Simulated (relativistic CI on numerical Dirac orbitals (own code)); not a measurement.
## Electric-dipole lines of Ac8+

Computed by Dirac-Coulomb-Breit CI, KLI orbitals optimised for each configuration, model QED (radiative potential, 1s self-energy scaled to tabulated hydrogen-like ionisation energies), unscaled Slater integrals (own radial code, finite nucleus).

Configurations in the expansion (outside the closed core [Xe] 4f14): 5d10.6s2.6p, 5d10.6s.6p2, 5d10.6s2.5f, 5d10.6s2.6d, 5d10.6p3, 5d10.6s.6p.6d, 5d10.6s2.6f, 5d10.6s2.7s, 5d10.6s.6p.5f, 5d10.6s.5f2, 5d10.6s2.6g, 5d10.6s2.7p, 5d10.6s.6p.6f, 5d10.6p2.5f, 5d9.6s2.6p.5f, 5d10.6p2.6d, 5d10.6s.6p.6g, 5d10.6s2.7d, 5d10.6s.6d2, 5d10.6s2.5g, 5d10.6s.6p.7s, 5d10.6s2.8s, 5d10.6p2.7s, 5d10.6s.6d.7s, 5d10.6s2.8p, 5d10.6p.5f.6d, 5d9.6s2.6p2, 5d10.6s.6p.7p, 5d10.6s.5f.6f, 5d10.6p.5f2, 5d10.5f3, 5d10.5f2.6d, 5d10.5f2.6f, 5d10.5f2.7s, 5d10.6p.6d2, 5d10.5f.6d2, 5d10.6d3, 5d10.6d2.6f, 5d10.6d2.7s, 5d10.6s.5f.6d, 5d10.6s.5f.7s, 5d10.5f.6d.7s, 5d10.6p.6f2, 5d10.5f.6f2, 5d10.6d.6f2, 5d10.6f3, 5d10.6f2.7s. Double excitations out of closed p, d and f shells are left out; levels of such configurations are missing from the list, as are those of other unlisted configurations, and high levels can miss mixing partners. These lack a partner that the ground configuration has and come out too high: 5d9.6s2.6p.5f, 5d9.6s2.6p2, 5d10.6s2.6g, 5d10.6s2.7p, 5d10.6s2.7d.

```tsv
λ vac (nm)	Lower	Upper	A (s⁻¹)	E lower (eV)	E upper (eV)
26.967	5d10.6s2.5f 2F°_5/2 [5]	5d10.6s2.5g 2G_7/2 [122]	7.54e+10	23.5723	69.5489
27.248	5d10.6s2.5f 2F°_7/2 [6]	5d10.6s2.5g 2G_9/2 [121]	7.87e+10	24.0269	69.5284
33.820	5d10.6s.6p2 4P_3/2 [4]	5d10.6s.6p.6d 4D°_3/2 [58]	3.29e+10	23.2729	59.9325
34.583	5d10.6s.6p2 4P_1/2 [3]	5d10.6p3 4S°_3/2 [43]	3.58e+10	16.4975	52.3487
35.236	5d10.6s.6p.5f 4G_5/2 [13]	5d10.6s.5f.6d 4H°_7/2 [135]	3.03e+10	37.8083	72.9955
35.490	5d10.6s.6p2 4P_5/2 [7]	5d10.6s.6p.6d 4D°_5/2 [57]	2.94e+10	24.9970	59.9318
35.572	5d10.6s.6p2 4P_5/2 [7]	5d10.6s.6p.6d 4D°_7/2 [56]	3.37e+10	24.9970	59.8516
35.883	5d10.6s2.6p 2P°_1/2 [1]	5d10.6s2.6d 2D_3/2 [11]	3.53e+10	0.0000	34.5520
36.438	5d10.6s.6p.5f 4G_9/2 [19]	5d10.6s.5f.6d 4H°_11/2 [144]	3.02e+10	39.8501	73.8762
36.575	5d10.6s.6p.5f 2F_7/2 [17]	5d10.6s.5f.6d 4H°_9/2 [138]	2.61e+10	39.3087	73.2071
40.145	5d10.6s2.6d 2D_3/2 [11]	5d10.6s.6p.6d 2D°_5/2 [94]	5.18e+10	34.5520	65.4359
41.696	5d10.6s2.6d 2D_5/2 [12]	5d10.6s.6p.6d 2F°_7/2 [96]	6.43e+10	36.6135	66.3489
41.779	5d10.6s2.5f 2F°_7/2 [6]	5d10.6s.6p.5f 2D_5/2 [49]	3.41e+10	24.0269	53.7031
41.780	5d10.6s2.5f 2F°_5/2 [5]	5d10.6s.6p.5f 2D_3/2 [48]	3.51e+10	23.5723	53.2481
41.877	5d10.6s.6p2 4P_5/2 [10]	5d10.6s.6p.6d 2F°_7/2 [76]	3.44e+10	33.2295	62.8361
41.897	5d10.6s.6p.6d 4F°_5/2 [35]	5d10.6s.6p.6f 4G_7/2 [208]	3.98e+10	50.0030	79.5955
43.061	5d10.6s2.6p 2P°_3/2 [2]	5d10.6s.6p2 2P_3/2 [15]	2.84e+10	9.2401	38.0326
43.229	5d10.6s.6p2 2P_1/2 [9]	5d10.6p3 2D°_3/2 [53]	3.17e+10	28.3282	57.0088
43.526	5d10.6s.6p.6d 4F°_9/2 [54]	5d10.6s.6p.6f 4G_11/2 [304]	3.75e+10	59.2505	87.7354
43.649	5d10.6s.6p.6d 2F°_7/2 [76]	5d10.6s.6p.6f 2G_9/2 [376]	6.01e+10	62.8361	91.2409
43.860	5d10.6s2.5f 2F°_5/2 [5]	5d10.6s.6p.5f 2G_7/2 [39]	1.89e+10	23.5723	51.8407
43.955	5d10.6s2.5f 2F°_5/2 [5]	5d10.6s.6p.5f 2F_5/2 [38]	2.27e+10	23.5723	51.7793
44.042	5d10.6s.6p2 2D_3/2 [8]	5d10.6s.6p.6d 2F°_5/2 [50]	2.12e+10	27.2851	55.4365
44.067	5d10.6s2.5f 2F°_7/2 [6]	5d10.6s.6p.5f 2F_7/2 [41]	2.31e+10	24.0269	52.1625
44.069	5d10.6s2.5f 2F°_7/2 [6]	5d10.6s.6p.5f 2G_9/2 [40]	1.98e+10	24.0269	52.1611
44.212	5d10.6s.6p2 4P_3/2 [4]	5d10.6s.6p.6d 4F°_5/2 [37]	1.46e+10	23.2729	51.3160
44.965	5d10.6s.6p2 4P_5/2 [7]	5d10.6s.6p.6d 4F°_7/2 [45]	1.28e+10	24.9970	52.5702
45.294	5d10.6s2.6p 2P°_3/2 [2]	5d10.6s2.6d 2D_5/2 [12]	2.31e+10	9.2401	36.6135
45.306	5d10.6s.6p.5f 4G_11/2 [28]	5d10.6s.5f.6d 4H°_13/2 [160]	2.53e+10	47.4886	74.8545
46.464	5d10.6s.6p.5f 2G_9/2 [40]	5d10.6s.5f.6d 2H°_11/2 [199]	2.89e+10	52.1611	78.8449
```

Terms are leading LS components. Brackets give the number of a level in order of energy, since labels repeat. The list gives strong lines, with weight on those to low levels, without lines whose two gauges differ by over a factor of 2.5, among the lowest 400 of 1655 levels, so that lines to higher ones, which can be the strongest, are missing. Levels whose partners in the same complex of configurations lie outside the list can be far off, and so can their lines. Rates are taken at the computed energies, electric ones in the length gauge.

At this charge configurations can still be misplaced by up to about 7 % of their energy. Levels and lines within the n = 5 or 6 shells can be off by up to 10 % or somewhat more, and those that change n by about 2 %, since core polarisation is missing. Levels that differ in their count of f electrons can be misplaced by several ten thousand cm⁻¹, since the correlation energy of f electrons is missing or only estimated; rates across such gaps can be off by orders of magnitude.

LS names give the leading component of a level, which can be under half, so a name can repeat, a term be missing and a line seem to break the LS rules.

Run time: the calculation behind this needed 9.3 s of wall time on one thread of Arm Neoverse N1. The host was shared, so the time is rough.
